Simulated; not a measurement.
The numbers below are computed, except where a source is named.
Problem. Coulomb parameter of the 5f shell of the mendelevium ion Md+ in the model configuration [Rn] 5f12 7s1 7p1, as a second difference U = [E(n + 0.5) + E(n - 0.5) - 2 E(n)] / (0.5)^2 with all orbitals relaxed. "Bare": the charge of the atom changes with n. "Screened": the 7p shell takes up the change at fixed total charge, which measures U(5f,5f) + U(7p,7p) - 2 U(5f,7p). Level of theory: scalar-relativistic Kohn-Sham, r2SCAN, spin-unpolarised, spherical densities, finite nucleus; meta-GGA in the generalised Kohn-Sham scheme; Fermi nuclear charge, rms radius 5.89 fm (estimated from 0.836 A^(1/3) + 0.57 fm) (a radial shooting solver on a logarithmic mesh with Libxc functionals). Estimate both.

Solution. U(bare) = 14.147 eV, U(screened by 7p) = 6.674 eV, against the Slater integral F0(5f,5f) = 23.958 eV with frozen orbitals.

Timing: 5 timed runs behind this took 0.24 to 0.29 s of wall time each (median 0.27 s), on one thread (processor not recorded).
